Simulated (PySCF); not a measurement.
diisopropyl telluride (C₆H₁₄Te), singlet, at a GFN2-xTB geometry (all electrons, no relativity); HF/STO-3G in PySCF.

A correct input:

The PySCF input:
```python
from pyscf import gto, scf

mol = gto.Mole()
mol.atom = '''
    C     1.82281803    1.39246578    1.16968586
    C     1.54805263   -0.07752471    0.91823784
    C     2.81603987   -0.81942381    0.54259138
    Te    0.04155029   -0.35173683   -0.66069886
    C    -1.61014659    0.37530912    0.60148965
    C    -2.04721110    1.76959797    0.19241380
    C    -2.77624754   -0.59458692    0.56408008
    H     2.23606542    1.86287158    0.27941282
    H     2.54313676    1.50610473    1.98062780
    H     0.91365589    1.91951490    1.45161372
    H     1.11994733   -0.52462437    1.81737541
    H     2.61742328   -1.87703860    0.38406498
    H     3.55634535   -0.72345980    1.33659116
    H     3.24245654   -0.40991372   -0.37089254
    H    -1.19645899    0.40459053    1.61077887
    H    -1.21368637    2.46856064    0.21627811
    H    -2.45757058    1.75922247   -0.81544033
    H    -2.81942691    2.13544179    0.87003736
    H    -2.46934123   -1.58868743    0.88197129
    H    -3.18143502   -0.66523809   -0.44347529
    H    -3.57155884   -0.25205442    1.22640609
'''
mol.basis = 'sto-3g'
mol.verbose = 4
mol.build()

mf = scf.RHF(mol)
mf.kernel()
```

It converges to -6779.74509 Eh.

Edit:
```diff
 mol.atom = '''
-    C     1.82281803    1.39246578    1.16968586
+Cc     1.82281803    1.39246578    1.16968586
```

Q: What happens when this is run?

A: The element symbol of atom 1 was typed as Cc. The program stops before any SCF cycle: `RuntimeError: Unsupported atom symbol CC`.

Edit:
```diff
 mol.basis = 'sto-3g'
+mol.spin = 2
 mol.build()
-mf = scf.RHF(mol)
+mf = scf.UHF(mol)
 mf.kernel()
```

Q: What happens when this is run?

A: The spin was typed as 2, another state of the same parity. The run ends without an error, but with the wrong result: -6779.56407 Eh against -6779.74509 Eh for the correct input (113.6 kcal/mol). Signs: electrons (alpha, beta) 52, 50 in place of 51, 51; <S^2> 2.04 in place of 0.00.

Edit:
```diff
 mol.atom = '''
-    C     1.82281803    1.39246578    1.16968586
-    C     1.54805263   -0.07752471    0.91823784
-    C     2.81603987   -0.81942381    0.54259138
-    Te    0.04155029   -0.35173683   -0.66069886
-    C    -1.61014659    0.37530912    0.60148965
-    C    -2.04721110    1.76959797    0.19241380
-    C    -2.77624754   -0.59458692    0.56408008
-    H     2.23606542    1.86287158    0.27941282
-    H     2.54313676    1.50610473    1.98062780
-    H     0.91365589    1.91951490    1.45161372
-    H     1.11994733   -0.52462437    1.81737541
-    H     2.61742328   -1.87703860    0.38406498
-    H     3.55634535   -0.72345980    1.33659116
-    H     3.24245654   -0.40991372   -0.37089254
-    H    -1.19645899    0.40459053    1.61077887
-    H    -1.21368637    2.46856064    0.21627811
-    H    -2.45757058    1.75922247   -0.81544033
-    H    -2.81942691    2.13544179    0.87003736
-    H    -2.46934123   -1.58868743    0.88197129
-    H    -3.18143502   -0.66523809   -0.44347529
-    H    -3.57155884   -0.25205442    1.22640609
+C     3.44462685    2.63137896    2.21038593
+C     2.92539550   -0.14650047    1.73521803
+C     5.32154411   -1.54848658    1.02534911
+Te    0.07851867   -0.66468628   -1.24853990
+C    -3.04273608    0.70923145    1.13665071
+C    -3.86866830    3.34405551    0.36360938
+C    -5.24634750   -1.12360644    1.06595686
+H     4.22555124    3.52031709    0.52801371
+H     4.80583197    2.84612545    3.74284410
+H     1.72655940    3.62735745    2.74315237
+H     2.11639373   -0.99139638    3.43434179
+H     4.94621315   -3.54708888    0.72577763
+H     6.72051872   -1.36714088    2.52579123
+H     6.12735483   -0.77462467   -0.70088532
+H    -2.26097981    0.76456529    3.04393091
+H    -2.29353484    4.66490353    0.40870639
+H    -4.64413533    3.32444866   -1.54095889
+H    -5.32794469    4.03540014    1.64413233
+H    -4.66637863   -3.00218414    1.66668419
+H    -6.01204087   -1.25711780   -0.83804684
+H    -6.74926805   -0.47631382    2.31757163
 '''
```

Q: What does the program do after this edit?

A: Coordinates in bohr were typed where the program reads ångström. The run doesn't converge: `SCF not converged.`.
